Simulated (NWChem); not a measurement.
|  | SMILES | formula | geometry optimised at |
|---|---|---|---|
| A | [F][Cd][GeH3] | CdGeH3F | PBE-D3(BJ)/def2-SVP |
| B | [OH][AlH][AsH2] | AlAsH4O | PBE0/def2-SVP |
| C | [PH2][In]([OH])[PH2] | InP2H5O | PBE0/def2-SVP |
| D | [I][Sn]([F])([F])[F] | SnIF3 | PBE0/def2-SVP |

Question: Rank by dipole moment, lowest first, as NWChem gives it at PBE0/def2-SVP; def2 core potentials past Kr. Flexible species stand in one conformer each, which need not be the lowest.

Answer: B (1.67 D), C (2.09 D), A (2.59 D), D (3.07 D)
